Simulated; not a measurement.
`[NH2][Ge][Cl]` + `CC(C)(C)O` → `CC(C)(C)[O][Ge][Cl]` + NH₃  (ligand exchange at a Ge–N bond)

Gas-phase electronic energies from the program, PBE0-D4/def2-TZVP geometries. CCSD(T)/CBS is the MP2 limit (def2-TZVPP, def2-QZVPP) plus CCSD(T) − MP2 in def2-TZVPP, frozen cores. This one scheme is used for every species. DFT in def2-TZVPP. For Ge outer-core shells are correlated without core-valence functions, which leaves a few kJ/mol of doubt a bond. Scalar relativity is left out up to krypton. One conformer a species, not always the lowest.

Is it downhill or uphill in electronic energy at CCSD(T)/CBS, and by how much? (Estimate.)

Computed: Downhill: ΔE = -21.0 kJ/mol.

What do these levels give: PBE-D4, r2SCANh-D4, r2SCAN0-D4, r2SCAN, r2SCANh, CAM-B3LYP, LC-ωPBE, MP2/def2-SVP, HF/def2-TZVPP, MP2/def2-TZVPP, SCS-MP2/def2-TZVPP, CCSD/def2-TZVPP? (Estimate.)

The calculation gave: PBE-D4 -22.8, r2SCANh-D4 -17.5, r2SCAN0-D4 -15.4, r2SCAN -16.1, r2SCANh -14.2, CAM-B3LYP -13.7, LC-ωPBE -9.1, MP2/def2-SVP -25.6, HF/def2-TZVPP -5.9, MP2/def2-TZVPP -24.0, SCS-MP2/def2-TZVPP -21.4, CCSD/def2-TZVPP -16.9 kJ/mol.

Largest T1 diagnostic among the species: 0.013.

From PBE to PBE0 (25 % exact exchange), in def2-TZVPP and without D4, ΔE moves by +4.6 kJ/mol. At CCSD(T), def2-SVP lies −3.5 kJ/mol from the extrapolated value and def2-TZVPP −0.3 kJ/mol.

Wall-clock times of runs on species here (4 to 16 atoms): PBE-D4/def2-TZVPP single point (4 runs), 0.85 to 4.4 s each on 2 to 4 threads, plus one NVIDIA H100 GPU for one of the runs; PBE0-D4/def2-TZVP vibrational analysis (3 runs), 7.5 s to 2.3 min each on 2 to 4 threads, plus one NVIDIA H100 GPU for one of the runs. They ran on various AMD EPYC and Arm Neoverse processors. The hosts and some GPUs were shared, and the program was a development build.
